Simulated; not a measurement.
**Abstraction of F: C2H2F2 + Si2H3F2 → C2H2F + Si2H3F3**

Species: C2H2F2 (vinylidene fluoride) `C=C(F)F`, singlet; Si2H3F2 `F[SiH][SiH2]F`, doublet; C2H2F `C=[C]F`, doublet; Si2H3F3 `F[SiH2][SiH](F)F`, singlet. A radical takes F: the energy is the difference in strength between the C–F bond broken and the Si–F bond made.

Shapes, held fixed at every level: PBE0-D4/def2-TZVP. Flexible molecules stand in one conformer, not always the lowest. Programs: an electronic-structure code. Electronic energies: no zero-point or thermal term.

```json
{"level": "HF/def2-TZVPP", "kind": "Hartree–Fock", "ΔE (kJ/mol)": "-134.8", "core time (sum over the molecules)": "–"}
{"level": "PBE-D4/def2-TZVPP", "kind": "GGA", "ΔE (kJ/mol)": "-76.7", "core time (sum over the molecules)": "15 s"}
{"level": "B3LYP-D4/def2-TZVPP", "kind": "global hybrid", "ΔE (kJ/mol)": "-97.4", "core time (sum over the molecules)": "31 s"}
{"level": "PBE0-D4/def2-TZVPP", "kind": "global hybrid", "ΔE (kJ/mol)": "-83.6", "core time (sum over the molecules)": "17 s"}
{"level": "wB97M-V/def2-TZVPP", "kind": "range-separated hybrid", "ΔE (kJ/mol)": "-94.5", "core time (sum over the molecules)": "52 s"}
{"level": "wB97X-V/def2-TZVPP", "kind": "range-separated hybrid", "ΔE (kJ/mol)": "-95.7", "core time (sum over the molecules)": "48 s"}
{"level": "B2PLYP/def2-TZVPP", "kind": "double hybrid", "ΔE (kJ/mol)": "-102.1", "core time (sum over the molecules)": "28 s"}
```

B2PLYP/def2-TZVPP gives ΔE = -102.1 kJ/mol; the levels span -134.8 to -76.7. The median of the levels is -95.7. No measured value is set beside it here. Spin contamination: C2H2F (⟨S²⟩ up to 0.93). Open shells run unrestricted. Core time is wall time times threads, on shared x86 and Arm servers, and rough.

Run times: 24 timed runs behind this (inputs of 5 to 8 atoms) took 0.8 to 80 s of wall time each (median 3.5 s), on 2 to 4 threads of AMD EPYC 9R45 or Arm Neoverse V2 (where recorded). For example: PBE-D4/def2-TZVPP single point (3 runs, 6 to 8 atoms), 0.8 to 2.6 s each; PBE0-D4/def2-TZVP vibrational analysis (3 runs, 5 to 7 atoms), 24 to 80 s each. This isn't a like-for-like benchmark. Some hosts were shared with other jobs. The program was a development build.
